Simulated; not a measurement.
All-electron atom: O VIII in 2p1 (not the ground configuration).

All-electron calculation, scalar-relativistic Kohn-Sham, BLYP, spin-polarised, spherical densities, finite nucleus; open shells are filled with parallel spins first; Fermi nuclear charge, rms radius 2.6991 fm. Program: a radial shooting solver on a logarithmic mesh with Libxc functionals.

Energy parts (eV):
part                    energy
total                 -217.481
kinetic                217.633
electron-nucleus      -435.428
Hartree                 19.779
exchange-correlation   -19.464

Orbitals (lengths in bohr, moments of r in powers of bohr; <r^-3> diverges for s and p1/2):
orbital	occ.	eigenvalue (eV)	<r^-3>	<r>
2p up	1	-203.0041	21.25	0.6249

The highest occupied level is 2p up at -203.00 eV. Summed over all electrons, <r^2> = 0.4690 bohr^2, which gives a Langevin (diamagnetic) susceptibility term of -0.371 x 10^-6 cm^3/mol. The electron density at the nucleus is 3.244e-10 e/bohr^3 (large components only). The density falls to 0.001 e/bohr^3 at r = 1.56 bohr.

The run behind this took 0.03 s of wall time on one thread (processor not recorded).
